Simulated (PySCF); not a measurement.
Isomers of C6H14OSi, one GFN2-xTB conformer each. Single-point energies are computed at PBE0/pcSseg-1 (PySCF, gas phase, no added dispersion term), electronic only.

```csv
SMILES,GFN2-xTB relative energy (kcal/mol)
CC(=O)[SiH2]C(C)(C)C,32.5
C=CO[SiH2]C(C)(C)C,1.7
CC(C)OC1C[SiH2]C1,31.6
CO[C@@H]1CC[C@@H](C)[SiH2]1,22.8
CCCO[SiH2]C1CC1,0.0
```

Conformers: `[CH3:1][C:2](=[O:3])[SiH2:4][C:5]([CH3:6])([CH3:7])[CH3:8]` with C1–C2–Si4–C5 106°; `[CH2:1]=[CH:2][O:3][SiH2:4][C:5]([CH3:6])([CH3:7])[CH3:8]` with C1–C2–O3–Si4 180°, C2–O3–Si4–C5 180°; `[CH3:1][CH:2]([CH3:3])[O:4][CH:5]1[CH2:6][SiH2:7][CH2:8]1` with C1–C2–O4–C5 -80°, C2–O4–C5–C6 -158°, O4–C5–C6–Si7 -138°, C5–C6–Si7–C8 12°, C6–Si7–C8–C5 -12°, O4–C5–C8–Si7 133°; `[CH3:1][O:2][C@@H:3]1[CH2:4][CH2:5][C@@H:6]([CH3:7])[SiH2:8]1` with C1–O2–C3–C4 -70°, O2–C3–C4–C5 -155°, C3–C4–C5–C6 51°, C4–C5–C6–C7 -165°, C5–C6–Si8–C3 14°; `[CH3:1][CH2:2][CH2:3][O:4][SiH2:5][CH:6]1[CH2:7][CH2:8]1` with C1–C2–C3–O4 -175°, C2–C3–O4–Si5 -67°, C3–O4–Si5–C6 -176°, O4–Si5–C6–C7 122°.

What does PBE0/pcSseg-1 give for the same structures?

```csv
SMILES,PBE0/pcSseg-1 E (Eh),PBE0/pcSseg-1 (kcal/mol),GFN2-xTB (kcal/mol),point group
C=CO[SiH2]C(C)(C)C,-601.24670,0.0,1.7,Cs
CCCO[SiH2]C1CC1,-601.23851,5.1,0.0,C1
CC(=O)[SiH2]C(C)(C)C,-601.23284,8.7,32.5,C1
CO[C@@H]1CC[C@@H](C)[SiH2]1,-601.22089,16.2,22.8,C1
CC(C)OC1C[SiH2]C1,-601.21349,20.8,31.6,C1
```

GFN2-xTB puts CCCO[SiH2]C1CC1 lowest instead; measured from each level's own lowest isomer, the values differ by up to 23.8 kcal/mol (CC(=O)[SiH2]C(C)(C)C: 32.5 against 8.7). As drawn, the lowest has an Si–O bond and a C=C bond outside aromatic rings, which the highest lacks; the highest has a four-membered ring, which the lowest lacks.

Which frontier levels, dipoles and rotational constants go with these structures?

```json
{"SMILES": "C=CO[SiH2]C(C)(C)C", "HOMO (eV, PBE0/pcSseg-1)": "-6.86", "LUMO (eV)": "0.66", "dipole (D)": "0.73", "A, B, C (MHz)": "3323, 884.7, 830.4"}
{"SMILES": "CCCO[SiH2]C1CC1", "HOMO (eV, PBE0/pcSseg-1)": "-7.80", "LUMO (eV)": "0.73", "dipole (D)": "0.72", "A, B, C (MHz)": "6796, 598.0, 582.4"}
{"SMILES": "CC(=O)[SiH2]C(C)(C)C", "HOMO (eV, PBE0/pcSseg-1)": "-6.67", "LUMO (eV)": "-1.04", "dipole (D)": "2.45", "A, B, C (MHz)": "2624, 1049, 1012"}
{"SMILES": "CO[C@@H]1CC[C@@H](C)[SiH2]1", "HOMO (eV, PBE0/pcSseg-1)": "-7.11", "LUMO (eV)": "0.78", "dipole (D)": "1.39", "A, B, C (MHz)": "3636, 1023, 849.5"}
{"SMILES": "CC(C)OC1C[SiH2]C1", "HOMO (eV, PBE0/pcSseg-1)": "-7.12", "LUMO (eV)": "0.54", "dipole (D)": "1.05", "A, B, C (MHz)": "4235, 837.7, 737.3"}
```

Time and hardware: 5 timed runs behind this (PBE0/pcSseg-1 NMR shielding; inputs of 22 atoms) needed 30 s to 2.7 min of wall time each (median 43 s), on one thread of Intel Xeon at 2.5 GHz (where recorded). Some hosts were shared with other jobs.
